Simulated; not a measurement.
H5BSi2, SMILES `B[Si][SiH3]` (charge 0, multiplicity 3).

Cartesian coordinates (Å):
SMILES: B[Si][SiH3]
```xyz
8

B     -1.9909     0.7382     0.3278
Si    -0.6581     0.2130    -0.9860
Si     1.5012    -0.5585    -0.5209
H     -1.6945     0.6574     1.4858
H     -3.0699     1.1285    -0.0001
H      1.7291    -0.6218     0.9488
H      2.5000     0.3567    -1.1347
H      1.6832    -1.9136    -1.1058
```
Charge 0, spin multiplicity 3.

Frozen-core energies in 6-31g from the program at a geometry from PBE0-D3(BJ)/def2-TZVP; the HF reference has <S^2> = 2.01 and the T1 diagnostic is 0.019.

| level | energy (Ha) | difference from CCSDT(Q) (mHa) |
|---|---|---|
| HF | -605.26625 | 182.88 |
| MP2 | -605.40180 | 47.32 |
| CCSD | -605.44416 | 4.97 |
| CCSD(T) | -605.44789 | 1.24 |
| CCSDT | -605.44898 | 0.15 |
| CCSDT(Q) | -605.44913 | 0.00 |
